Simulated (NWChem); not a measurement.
```csv
,SMILES,formula,geometry optimised at
A,[OH][Na],NaOH,PBE0-D3(BJ)/def2-TZVP
B,OB(O)[SiH3],BSiH5O2,PBE0/def2-SVP
C,[Sb]([OH])([OH])[SiH3],SiSbH5O2,PBE0/def2-SVP
D,[Br][Sn][I],"SnIBr, singlet",PBE-D3(BJ)/def2-SVP
```

**Question.** Rank by lowest singlet excitation energy, lowest first, as NWChem gives it at PBE/def2-SVPD, TDA; def2 core potentials past Kr. Flexible species stand in one conformer each, which need not be the lowest.

**Answer.** A (2.01 eV), D (2.53 eV), C (4.48 eV), B (6.20 eV)
